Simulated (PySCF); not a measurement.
C4F12Sn, SMILES F[C]([Sn]([C](F)(F)F)([C](F)(F)F)[C](F)(F)F)(F)F at its GFN2-xTB optimised geometry (Å):

```
17

F     -0.2630    -1.8024     2.9885
C     -1.1081    -2.0695     1.9960
F     -2.3166    -1.6507     2.3598
F     -1.1572    -3.3886     1.8394
Sn    -0.3850    -0.9688     0.0000
C     -1.1167    -2.0372    -2.0097
F     -0.2939    -3.0249    -2.3505
F     -2.3394    -2.5429    -1.8821
F     -1.1365    -1.1551    -3.0060
C      2.0031    -0.9688     0.0000
F      2.4775    -0.9110    -1.2414
F      2.4906     0.0666     0.6769
F      2.4620    -2.0833     0.5644
C     -1.2849     1.2440     0.0000
F     -0.5094     2.0833    -0.6799
F     -2.4906     1.2483    -0.5633
F     -1.4085     1.7082     1.2403
```

Method: B3LYP/def2-SVP, def2 effective core potentials past Kr (PySCF). The core electrons that the potentials of Sn replace are not part of the density. Cells within 0.4 Å of a nucleus heavier than hydrogen are left out (blank, or x).

Map of the electrostatic potential (hartree/e), clipped to [-0.08, 0.12] on the plane z = 1.0 Å:

```
|0000000000000000000000000000000|
|0000000000000000000000000000000|
|0000000000000000000000000000000|
|0000000000000000000000000000000|
|0000000000000000000000000000000|
|0000000000000000000000000000000|
|0000000012332111000000000000000|
|0000000149998321111100000000000|
|0000001399999942211110000000000|
|0000001599xx9963221110000000000|
|0000012699xx9975332110000000000|
|0000012699999986443210011000000|
|0000113599999987654211366300000|
|0001123579999999865335999920000|
|0011123468999999996559999950000|
|00111234689999999997899xx960000|
|0111123569999999999999999951000|
|0111123579999999999999999931000|
|0111123579999999999999999731100|
|0111123589999999999999999731100|
|0111123589999999999999999931000|
|0011123589999999999899999930000|
|0011123589999999997669999940000|
|0011123579999999975449999930000|
|0011122469999998754323999510000|
|0001112346999865543211233100000|
|0001111124899643332210000000000|
|0000011112586322222110000000000|
|0000000001233111111110000000000|
|0000000000011001111110000000000|
|0000000000000000111100000000000|
```
Scale: ten equal steps from -0.006 (start of '0') to 0.120 (end of '9'), in the order '0123456789'; x runs from -4.50 to 4.50, y from -4.50 (bottom) to 4.50 (top).
